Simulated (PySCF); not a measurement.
**How the method moves the HOMO and LUMO of `CC1=CO[SiH2]1`**

C3H6OSi.
Cartesian coordinates in Å at the PBE0-D3(BJ)/def2-SVP level; atoms count from 1:
```
atom  x, y, z in Å
C1     1.3974   -0.2111   -0.4061
C2    -0.0702   -0.3909   -0.2737
C3    -0.8553   -1.4768   -0.4593
O4    -2.1822   -1.1978   -0.2183
Si5   -1.6783    0.4261    0.1402
H6     1.6487    0.5760   -1.1357
H7     1.8604    0.0831    0.5503
H8     1.8858   -1.1407   -0.7392
H9    -0.6114   -2.5051   -0.7599
H10   -2.2805    1.4171   -0.7956
H11   -1.9926    0.8129    1.5444
```

Basis pcSseg-2 throughout (PySCF), one geometry. Isolated species at its PBE0-D3(BJ)/def2-SVP geometry, gas phase.

**Question.** How do the orbital energies, the gap and the dipole change with the method?

**Answer.** 
```csv
method,kind,HOMO (eV),LUMO (eV),gap (eV),μ (D),SCF cycles
BLYP,GGA,-5.24,-1.17,4.07,1.60,16
B97-D,GGA,-5.34,-1.13,4.20,1.58,16
OPBE,GGA,-5.36,-1.12,4.24,1.49,16
PBE,GGA,-5.39,-1.29,4.10,1.57,16
KT2,GGA,-5.42,-1.36,4.05,1.57,16
KT3,GGA,-5.42,-1.32,4.11,1.53,16
BP86,GGA,-5.48,-1.28,4.20,1.58,15
LDA,LDA,-5.55,-1.51,4.04,1.67,15
B97-2,global hybrid,-6.31,-0.42,5.89,1.65,14
B3LYP,global hybrid,-6.34,-0.66,5.68,1.68,15
PBE0,global hybrid,-6.57,-0.44,6.13,1.66,14
mPW1PW91,global hybrid,-6.59,-0.45,6.14,1.66,14
BHandHLYP,global hybrid,-7.61,0.35,7.96,1.77,13
CAM-B3LYP,range-separated hybrid,-7.88,0.48,8.35,1.75,13
wB97X-D,range-separated hybrid,-8.39,1.31,9.70,1.69,14
HF,Hartree–Fock,-9.17,2.26,11.44,1.80,11
LC-wPBE,range-separated hybrid,-9.21,1.62,10.84,1.72,14
```

The HOMO spans 3.98 eV, from BLYP down to LC-wPBE, and the gap runs from 4.04 eV (LDA) to 11.44 eV (HF). Over the methods BLYP (0 %), B97-D (0 %), OPBE (0 %), PBE (0 %), KT2 (0 %), KT3 (0 %), BP86 (0 %), LDA (0 %), B97-2 (21 %), B3LYP (20 %), PBE0 (25 %), mPW1PW91 (25 %), BHandHLYP (50 %), HF (100 %), a straight line through the gap against the share of exact exchange rises by 0.74 eV for each 10 % (correlation coefficient 0.999). The dipole ranges from 1.49 D (OPBE) to 1.80 D (HF). This basis has no diffuse functions.

Time and hardware: 17 timed runs behind this (inputs of 11 atoms) took 18 to 54 s of wall time each (median 42 s), on one thread of Arm Neoverse V1. For example: HF/pcSseg-2 NMR shielding, 18 s; PBE0/pcSseg-2 NMR shielding, 32 s; LDA/pcSseg-2 NMR shielding, 36 s; B97-D/pcSseg-2 NMR shielding, 44 s; OPBE/pcSseg-2 NMR shielding, 44 s; LC-wPBE/pcSseg-2 NMR shielding, 54 s. Each time covers all that its run computed. The hosts were shared, so the times are rough.
